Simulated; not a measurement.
**Nudged elastic band run: Sn₄HS₈Cl**

input.yaml

```yaml
crystal:
  lattice:
    - [7.4, 0.0, 0.0]
    - [-3.7, 6.408588, 0.0]
    - [0.0, 0.0, 15.9]
  atoms:
    - { symbol: Sn, position: [0.00905257, 0.01043757, 0.15290976] }
    - { symbol: S, position: [0.34111146, 0.17543308, 0.24567304] }
    - { symbol: S, position: [0.17432665, 0.34228142, 0.0601911] }
    - { symbol: Sn, position: [0.00845212, 0.50808012, 0.15349691] }
    - { symbol: S, position: [0.34170075, 0.67478966, 0.24578734] }
    - { symbol: S, position: [0.17444972, 0.8416817, 0.06137969] }
    - { symbol: Sn, position: [0.50831968, 0.00815954, 0.15371909] }
    - { symbol: S, position: [0.84169318, 0.17477116, 0.2457643] }
    - { symbol: S, position: [0.67486927, 0.34207312, 0.06136499] }
    - { symbol: Sn, position: [0.50610458, 0.50750369, 0.1528654] }
    - { symbol: S, position: [0.8410123, 0.67549249, 0.2452883] }
    - { symbol: S, position: [0.67538055, 0.84122293, 0.06110689] }
    - { symbol: Cl, position: [-0.01599731, 0.53198575, 0.44399517] }
    - { symbol: H, position: [-0.0831639, 0.59509406, 0.38123813] }
basis:
  ecutwfc: 420.0
kpoints:
  mp_grid: { grid: [2, 2, 1] }
hamiltonian:
  xc: pbe
  dispersion: d3bj
scf:
  occupations: { method: gaussian, width: 0.05 }
  lower_state_search: "off"
neb:
  images: 3
  f_tol: 0.03
  initial_path: idpp
  max_iterations: 80
  final_atoms:
    - { symbol: Sn, position: [0.00845212, 0.00808012, 0.15349691] }
    - { symbol: S, position: [0.34170075, 0.17478966, 0.24578734] }
    - { symbol: S, position: [0.17444972, 0.3416817, 0.06137969] }
    - { symbol: Sn, position: [0.00905257, 0.51043757, 0.15290976] }
    - { symbol: S, position: [0.34111146, 0.67543308, 0.24567304] }
    - { symbol: S, position: [0.17432665, 0.84228142, 0.0601911] }
    - { symbol: Sn, position: [0.50610458, 0.00750369, 0.1528654] }
    - { symbol: S, position: [0.8410123, 0.17549249, 0.2452883] }
    - { symbol: S, position: [0.67538055, 0.34122293, 0.06110689] }
    - { symbol: Sn, position: [0.50831968, 0.50815954, 0.15371909] }
    - { symbol: S, position: [0.84169318, 0.67477116, 0.2457643] }
    - { symbol: S, position: [0.67486927, 0.84207312, 0.06136499] }
    - { symbol: Cl, position: [-0.01599731, 1.03198575, 0.44399517] }
    - { symbol: H, position: [-0.0831639, 1.09509406, 0.38123813] }
  order_check: true
```

Command:

```bash
$ dft run input.yaml --threads 2 --pin off --max-ram 5120MiB --backend cpu --events-out ev --progress --plain --runs-dir out
```

Output, in part (warnings, iteration lines):

```
NEB end point (image 0): max|allowed force component| = 8.795e-3 eV/Å (the criterion of neb.relax_end_points is 1.000e-2)
NEB iter   1: max|band force component| = 1.121e0 eV/Å  barrier→ = 0.1891 eV  barrier← = 0.1891 eV  Δτ_max = 0.1953 Å  (43 SCF iters)
NEB iter   2: max|band force component| = 7.474e-1 eV/Å  barrier→ = 0.1863 eV  barrier← = 0.1863 eV  Δτ_max = 0.1946 Å  (27 SCF iters)
NEB iter   3: max|band force component| = 1.734e-1 eV/Å  barrier→ = 0.0561 eV  barrier← = 0.0561 eV  CI = image 2  Δτ_max = 0.2000 Å  (26 SCF iters)
NEB iter   4: max|band force component| = 4.670e-1 eV/Å  barrier→ = 0.0461 eV  barrier← = 0.0461 eV  CI = image 3  Δτ_max = 0.2000 Å  (24 SCF iters)
NEB iter   5: max|band force component| = 9.373e-2 eV/Å  barrier→ = 0.0516 eV  barrier← = 0.0516 eV  CI = image 3  Δτ_max = 0.2000 Å  (24 SCF iters)
NEB iter   6: max|band force component| = 1.143e-1 eV/Å  barrier→ = 0.0470 eV  barrier← = 0.0470 eV  CI = image 3  Δτ_max = 0.1012 Å  (24 SCF iters)
NEB iter   7: max|band force component| = 7.093e-2 eV/Å  barrier→ = 0.0448 eV  barrier← = 0.0448 eV  CI = image 3  Δτ_max = 0.2000 Å  (21 SCF iters)
NEB iter   8: max|band force component| = 3.215e-2 eV/Å  barrier→ = 0.0415 eV  barrier← = 0.0415 eV  CI = image 3  Δτ_max = 0.2000 Å  (24 SCF iters)
NEB iter   9: max|band force component| = 8.106e-2 eV/Å  barrier→ = 0.0403 eV  barrier← = 0.0403 eV  CI = image 3  Δτ_max = 0.0607 Å  (23 SCF iters)
NEB iter  10: max|band force component| = 3.837e-2 eV/Å  barrier→ = 0.0403 eV  barrier← = 0.0403 eV  CI = image 3  Δτ_max = 0.0353 Å  (21 SCF iters)
NEB iter  11: max|band force component| = 6.371e-3 eV/Å  barrier→ = 0.0402 eV  barrier← = 0.0402 eV  CI = image 3  CI's point: of a kind that is not told: the force calls were inconclusive, a negative curvature could not be distinguished from the path's own, the only one lies far off the path, or fixed occupations may fill a level only in part  Δτ_max = 0.0000 Å  (283 SCF iters)
```

The run converged. By the program's own check the climbing image is of a kind that is not told: the force calls were inconclusive, a negative curvature could not be distinguished from the path's own, the only one lies far off the path, or fixed occupations may fill a level only in part (lowest curvatures found: -0.22 and 0.05 eV/Å²). Limits of this set-up: slab without dipole correction.

Final band:

```tsv
image	path coordinate (Å)	energy (eV)
0	0.00	0.000
1	1.54	0.001
2	3.08	0.004
3	4.61	0.040
4	5.62	0.000
```

Time of the run: 8.7 min on 2 threads of Intel(R) Xeon(R) Platinum 8259CL CPU @ 2.50GHz (Skylake/Cascade Lake), on a shared host, peak memory 1.8 GiB.
